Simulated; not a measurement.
Consider the ligand exchange at the Si–C bond: `BOC(=C)[SiH3]` + `[OH][GeH3]` → `[SiH3][O][GeH3]` + `BOC=C`.

Program: an electronic-structure code. Geometries: PBE0-D4/def2-TZVP. ΔE: electronic, gas phase. CBS: MP2 limit from def2 TZ/QZ plus the TZ coupled-cluster correction, frozen cores. Functionals use def2-TZVPP. For Ge outer-core shells are correlated without core-valence functions, which leaves a few kJ/mol of doubt a bond. Scalar relativity is left out up to krypton. One conformer a species, not always the lowest.

```csv
level,ΔE (kcal/mol)
PBE-D4,-22.3
PBE0-D4,-24.2
ωB97X-V,-26.2
PBE,-23.1
PBE0,-24.8
HF/def2-TZVPP,-33.6
CCSD(T)/def2-TZVPP,-26.4
MP2/def2-QZVPP,-26.9
```

**Question.** What does CCSD(T)/CBS give? (Best estimate.)

**Answer.** Computed: -26.3 kcal/mol. The listed levels differ from it by 4.0, 2.1, 0.1, 3.2, 1.5, -7.3, -0.1, -0.6 kcal/mol.

Largest T1 diagnostic among the species: 0.014.

The D4 term adds +1.2 kcal/mol with B3LYP and +0.6 kcal/mol with PBE0; it sums over pairs of atoms, weighted by their polarisabilities, and B3LYP, whose exchange is more repulsive, gets the larger term. From PBE to PBE0 (25 % exact exchange), in def2-TZVPP and without D4, ΔE moves by −1.7 kcal/mol.

B3LYP here is the variant with VWN-RPA as its local correlation; programs differ in this.

CCSD(T)/CBS has its own doubt, a few kJ/mol and more with outer-core shells, so smaller differences from it don't rank the levels.

Wall times of runs on species here (6 to 12 atoms): PBE-D4/def2-TZVPP single point (4 runs), 0.4 to 2.3 s each; wB97X-V/def2-TZVPP single point (4 runs), 1 to 6.5 s each; CCSD(T)/def2-TZVPP single point (4 runs), 2.5 s to 2 min each; PBE0-D4/def2-TZVP vibrational analysis (3 runs), 11 to 61 s each. They ran on 2 to 4 threads of AMD EPYC 7B13 or Intel Xeon 6975P-C (where recorded). Some hosts were shared, so the times are rough. The program was a development build.
